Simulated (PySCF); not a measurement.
Fill in the blanks.

Compound: C7H6N2.
SMILES: `c1ccn2cncc2c1`

```csv
property,level,value
point group,PBE0-D3(BJ)/def2-TZVP,?
"rotational constants A, B, C",PBE0-D3(BJ)/def2-TZVP,?
dipole moment,B97-2/pcSseg-2,3.41 D
HOMO energy,B97-2/pcSseg-2,-5.63 eV
LUMO energy,B97-2/pcSseg-2,-1.21 eV
13C chemical shifts (computed TMS as zero) by class,GIAO B97-2/pcSseg-2,?
1H chemical shifts (computed TMS as zero) by class,GIAO B97-2/pcSseg-2,?
"isotropic shieldings of nuclei other than C and H, by class",GIAO B97-2/pcSseg-2,?
```

Electronic properties: PySCF, gas phase, density fitting. Isolated species at its PBE0-D3(BJ)/def2-TZVP geometry, gas phase.

Problem. The rotational constants A, B, C?

Solution. 4.095, 1.701, 1.202 GHz.

Problem. What are the isotropic shieldings of nuclei other than C and H, by class?

Solution. -53 (1 N), 39 (1 N) ppm.

Problem. The 13C chemical shifts (computed TMS as zero) by class?

Solution. 137.4 (1 C), 131.4 (1 C), 127.6 (1 C), 127.2 (1 C), 125.9 (1 C), 123.1 (1 C), 118.4 (1 C) ppm.

Problem. The 1H chemical shifts (computed TMS as zero) by class?

Solution. 8.13 (1 H), 8.08 (1 H), 7.70 (1 H), 7.68 (1 H), 6.84 (1 H), 6.71 (1 H) ppm.

Problem. The point group?

Solution. Cs.

The dipole equals about 11.4 × 10⁻³⁰ C·m (1 D = 3.33564 × 10⁻³⁰ C·m). The rotational constants make it an asymmetric top with κ = (2B − A − C)/(A − C) = -0.65, nearer the prolate limit (−1). With B = h/(8π²I), that is 505.379 GHz u Å² over I, the principal moments of inertia are 123.4, 297.1 and 420.5 u Å² (most abundant isotopes). A dipole of 3.41 D is allowed in Cs, and pure rotational transitions are dipole-allowed.

Wall time of the runs with 15 atoms in the input: B97-2/pcSseg-2 NMR shielding, 2.2 min; PBE0-D3(BJ)/def2-TZVP geometry optimisation, 16 min. They ran on 2 threads of Intel Xeon at 2.5 GHz. This isn't a like-for-like benchmark. The hosts were shared, so the times are rough.
